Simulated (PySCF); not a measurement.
vanadium atom (V), quartet.

Here is a job for PySCF.
```python
from pyscf import gto, scf, dft

mol = gto.M(
    atom='''
V     0.000000    0.000000    0.000000
''',
    basis='6-31g*',
    charge=0,
    spin=3,
    verbose=4,
)

mf = dft.UKS(mol)
mf.xc = 'b3lyp5'
mf.grids.atom_grid = (99, 590)
mf.grids.prune = None
mf.kernel()
```

Q: What is the computed HOMO energy (B3LYP5/6-31G*)?

A: -4.65 eV

Q: What total energy does B3LYP5/6-31G* give?

A: -943.7316 Eh

Q: What number of basis functions does B3LYP5/6-31G* give?

A: 34

Q: What is the computed <S^2> (B3LYP5/6-31G*)?

A: 3.753

These values belong to the state on which the SCF converged, which isn't shown to be the lowest.
